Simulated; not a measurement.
Results of a calculation; reference values are marked as such.
Species: Pa. Configuration: [Rn] 5f2 6d1 7s2.

Code: a radial shooting solver on a logarithmic mesh with Libxc functionals. Model: Dirac Kohn-Sham, BLYP, spin-unpolarised, spherical densities, point nucleus; open shells fill j = l - 1/2 first.

Energy parts (eV):
part                       energy
total                  -742961.46
kinetic                 906496.23
electron-nucleus      -1914363.33
Hartree                 277706.77
exchange-correlation    -12801.13

Orbitals (lengths in bohr, moments of r in powers of bohr):
orbital,occ.,eigenvalue (eV),<r>
1s1/2,2,-112802.6,0.01386
2s1/2,2,-20977.82,0.05744
2p1/2,2,-20216.48,0.04659
2p3/2,4,-16587.97,0.05669
3s1/2,2,-5273.622,0.1495
3p1/2,2,-4928.772,0.1406
3p3/2,4,-4095.171,0.1588
3d3/2,4,-3548.796,0.1370
3d5/2,6,-3378.790,0.1424
4s1/2,2,-1332.494,0.3256
4p1/2,2,-1177.891,0.3242
4p3/2,4,-961.7896,0.3606
4d3/2,4,-715.4616,0.3579
4d5/2,6,-675.6303,0.3689
4f5/2,6,-352.1853,0.3597
4f7/2,8,-341.9193,0.3652
5s1/2,2,-292.6266,0.6825
5p1/2,2,-233.2714,0.7116
5p3/2,4,-182.9405,0.7911
5d3/2,4,-96.3812,0.8919
5d5/2,6,-88.9732,0.9205
6s1/2,2,-44.9753,1.513
6p1/2,2,-28.0586,1.699
6p3/2,4,-19.9172,1.942
7s1/2,2,-3.9588,4.166
6d3/2,1,-2.3781,3.267
5f5/2,2,-2.1424,1.611
6d5/2,0,-1.9307,3.500
5f7/2,0,-1.4565,1.686
7p1/2,0,-1.4251,5.635
7p3/2,0,-0.9121,6.699

The highest occupied level is 5f5/2 at -2.142 eV. The density falls to 0.001 e/bohr^3 at r = 5.42 bohr.

Run time: the run behind this needed 0.27 s (wall time) on one thread (processor not recorded).
